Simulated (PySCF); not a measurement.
Finite-field polarisability of Tc⁺ (technetium, charge +1)

[Kr] 4d5 5s1, high-spin 7S determinant. Calculation: PySCF 2.14, in aug-cc-pwCVDZ-PP with ECP28MDF (6s6p5d3f, 70 functions); a scalar-relativistic core potential. Frozen: 4s2 4p6. Energy changes in a uniform field (μhartree):

| axis | F (au) | HF | MP2 | CCSD | CCSD(T) |
| --- | --- | --- | --- | --- | --- |
| x | 0.0021 | -103.112 | -89.348 | -91.222 | -90.977 |
| x | 0.0042 | -412.301 | -357.405 | -364.848 | -363.872 |

**Question.** Derive α along x at CCSD(T) from the two fields.

**Answer.** With ΔE = −αF²/2 − γF⁴/24, α = −(16 ΔE(F) − ΔE(2F))/(6F²) = 41.26 bohr³.

**Question.** And the mean polarisability at each level?

**Answer.** HF 46.77, MP2 40.52, CCSD 41.37, CCSD(T) 41.26 bohr³.

A double-zeta set is small for polarisabilities.
